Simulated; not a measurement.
Values are calculated unless marked as measured or tabulated.
Pt4+, configuration [Kr] 4d10 4f14 5s1.5 5p6 5d6 5f0.5 (fractional occupations, a model configuration). Level of theory: Dirac Kohn-Sham, exchange-only B88, spin-unpolarised, spherical densities, finite nucleus; open shells fill j = l - 1/2 first; Fermi nuclear charge, rms radius 5.427 fm (a radial shooting solver on a logarithmic mesh with Libxc functionals).

Unscreened Slater integrals over Kohn-Sham orbitals (cm^-1). Large and small components are both included. Empty in this configuration: 6s1/2.

integral,value
"F0(5f5/2,5f5/2)",64749
"F2(5f5/2,5f5/2)",33456
"F4(5f5/2,5f5/2)",21740
"F0(5f5/2,5d5/2)",81178
"F2(5f5/2,5d5/2)",28657
"F4(5f5/2,5d5/2)",15848
"G1(5f5/2,5d5/2)",26245
"G3(5f5/2,5d5/2)",15785
"G5(5f5/2,5d5/2)",11067
"F0(5f5/2,5d3/2)",81442
"F2(5f5/2,5d3/2)",27956
"G1(5f5/2,5d3/2)",24880
"G3(5f5/2,5d3/2)",14974
"F0(5f5/2,5p3/2)",83269
"F2(5f5/2,5p3/2)",21887
"G2(5f5/2,5p3/2)",10298
"G4(5f5/2,5p3/2)",6914.2
"F0(5f5/2,6s1/2)",74237
"G3(5f5/2,6s1/2)",26536
"F0(5d5/2,5d5/2)",138780
"F2(5d5/2,5d5/2)",73303
"F4(5d5/2,5d5/2)",49061
"F0(5d5/2,5d3/2)",140600
"F2(5d5/2,5d3/2)",74194
"G2(5d5/2,5d3/2)",74101
"G4(5d5/2,5d3/2)",49605
"F0(5d5/2,5p3/2)",154570
"F2(5d5/2,5p3/2)",78622
"G1(5d5/2,5p3/2)",96042
"G3(5d5/2,5p3/2)",59820
"F0(5d5/2,6s1/2)",104010
"G2(5d5/2,6s1/2)",24905
"F0(5d3/2,5d3/2)",142500
"F2(5d3/2,5d3/2)",75228
"F0(5d3/2,5p3/2)",157250
"F2(5d3/2,5p3/2)",80834
"G1(5d3/2,5p3/2)",100110
"G3(5d3/2,5p3/2)",62351
"F0(5d3/2,6s1/2)",104620
"G2(5d3/2,6s1/2)",23260
"F0(5p3/2,5p3/2)",178750
"F2(5p3/2,5p3/2)",96647
"F0(5p3/2,6s1/2)",109050
"G1(5p3/2,6s1/2)",10493
"F0(6s1/2,6s1/2)",90006

Time and hardware: the calculation behind this took 0.21 s on one thread (processor not recorded).
